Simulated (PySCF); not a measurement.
Isomerisation enthalpies of C8H10O

**Measured values to compare with.**

From CRC Handbook of Chemistry and Physics, for the gas at 298.15 K: enthalpy of formation of `Cc1ccc(O)c(C)c1` (2,4-xylenol) -163.8 kJ/mol; enthalpy of formation of `CCc1cccc(O)c1` (3-ethylphenol) -146.1 kJ/mol; enthalpy of formation of `CCc1ccccc1O` (2-ethylphenol) -145.2 kJ/mol; enthalpy of formation of `CCOc1ccccc1` -101.6 kJ/mol.

How close the calculation comes is told at the end.

Differences of these values give the isomerisation enthalpies. Geometries: PBE0-D3(BJ)/def2-SVP; runs in PySCF, gas phase, with a dispersion term only where the level names one. Total electronic energies (Eh):

```
         SMILES  PBE0-D3(BJ)/def2-SVP  PBE0/pcSseg-1
Cc1ccc(O)c(C)c1            -385.39361     -385.60437
  CCc1cccc(O)c1            -385.38904     -385.60044
    CCc1ccccc1O            -385.39014     -385.60095
    CCOc1ccccc1            -385.37451     -385.58693
```

Geometry of `Cc1ccc(O)c(C)c1` (Å):
```
atom  x, y, z in Å
C1     3.0462   -0.9575   -0.0333
C2     1.7191   -0.2577   -0.1008
C3     1.6246    1.1108   -0.3526
C4     0.3836    1.7434   -0.4221
C5    -0.7890    1.0141   -0.2395
O6    -2.0194    1.5776   -0.2968
C7    -0.7305   -0.3676    0.0181
C8    -2.0018   -1.1349    0.2109
C9     0.5244   -0.9685    0.0810
H10    3.1516   -1.5336    0.8996
H11    3.8797   -0.2423   -0.0816
H12    3.1694   -1.6683   -0.8671
H13    2.5340    1.7004   -0.4971
H14    0.3268    2.8189   -0.6196
H15   -1.9257    2.5195   -0.4722
H16   -1.7978   -2.1835    0.4675
H17   -2.6197   -1.1144   -0.7015
H18   -2.6157   -0.6905    1.0099
H19    0.5713   -2.0434    0.2837
```

Geometry of `CCc1cccc(O)c1` (Å):
```
atom  x, y, z in Å
C1     2.784   -0.206    0.679
C2     1.916    0.078   -0.545
C3     0.451   -0.139   -0.275
C4    -0.125   -1.408   -0.432
C5    -1.469   -1.608   -0.132
C6    -2.260   -0.557    0.328
C7    -1.694    0.711    0.487
O8    -2.404    1.774    0.924
C9    -0.344    0.911    0.185
H10    2.659   -1.245    1.020
H11    3.851   -0.046    0.458
H12    2.508    0.451    1.518
H13    2.232   -0.571   -1.378
H14    2.077    1.115   -0.879
H15    0.486   -2.238   -0.795
H16   -1.915   -2.597   -0.259
H17   -3.317   -0.718    0.560
H18   -3.312    1.499    1.089
H19    0.073    1.913    0.316
```

Geometry of `CCc1ccccc1O` (Å):
```
atom  x, y, z in Å
C1    -2.3244   -0.4812   -0.3738
C2    -1.4216    0.0325    0.7453
C3     0.0416   -0.1229    0.4375
C4     0.8035   -1.1626    0.9720
C5     2.1549   -1.3229    0.6636
C6     2.7676   -0.4215   -0.2018
C7     2.0308    0.6258   -0.7513
C8     0.6781    0.7747   -0.4390
O9    -0.0734    1.7762   -0.9561
H10   -2.1347    0.0682   -1.3077
H11   -3.3873   -0.3548   -0.1159
H12   -2.1451   -1.5501   -0.5670
H13   -1.6460   -0.5019    1.6822
H14   -1.6403    1.0975    0.9248
H15    0.3168   -1.8648    1.6554
H16    2.7246   -2.1457    1.1004
H17    3.8253   -0.5273   -0.4546
H18    2.5075    1.3380   -1.4328
H19    0.4788    2.3258   -1.5217
```

Geometry of `CCOc1ccccc1` (Å):
```
atom  x, y, z in Å
C1     3.0972   -0.0819    0.0886
C2     1.7241    0.5344    0.1888
O3     0.7722   -0.4823   -0.0146
C4    -0.5400   -0.1740    0.0256
C5    -1.4313   -1.2349   -0.1913
C6    -2.8010   -1.0118   -0.1672
C7    -3.3092    0.2680    0.0727
C8    -2.4231    1.3184    0.2871
C9    -1.0422    1.1104    0.2658
H10    3.8722    0.6831    0.2409
H11    3.2453   -0.5368   -0.9016
H12    3.2258   -0.8660    0.8489
H13    1.5755    1.0005    1.1813
H14    1.5963    1.3311   -0.5685
H15   -1.0155   -2.2270   -0.3771
H16   -3.4832   -1.8484   -0.3380
H17   -4.3871    0.4409    0.0915
H18   -2.8041    2.3252    0.4762
H19   -0.3704    1.9517    0.4374
```

Zero-point and thermal terms are left out, so the computed numbers are electronic energies.

**Comparison with experiment**

Relative to `Cc1ccc(O)c(C)c1`, the lowest by measurement, in kJ/mol (measured: enthalpies at 298.15 K; computed: electronic energies):

| SMILES | measured | PBE0-D3(BJ)/def2-SVP | PBE0/pcSseg-1 |
| --- | --- | --- | --- |
| Cc1ccc(O)c(C)c1 | 0.0 | 0.0 | 0.0 |
| CCc1cccc(O)c1 | 17.7 | 12.0 | 10.3 |
| CCc1ccccc1O | 18.6 | 9.1 | 9.0 |
| CCOc1ccccc1 | 62.2 | 50.2 | 45.8 |

Measured values: -163.8 kJ/mol (298.15 K; CRC Handbook of Chemistry and Physics) for the first row; the others come from the same table. Mean unsigned miss over the other isomers: PBE0-D3(BJ)/def2-SVP 9.1, PBE0/pcSseg-1 11.1 kJ/mol. One conformer stands for `Cc1ccc(O)c(C)c1`, `CCc1cccc(O)c1`, `CCc1ccccc1O` and `CCOc1ccccc1`, not necessarily the lowest, while the measurement averages over conformers. Where a level misses, the cause wasn't examined.

Wall-clock times with 19 atoms in the input: PBE0/pcSseg-1 NMR shielding (4 runs), 27 to 57 s each; PBE0-D3(BJ)/def2-SVP geometry optimisation (4 runs), 73 to 97 s each. They ran on one thread (processor not recorded). This isn't a like-for-like benchmark.
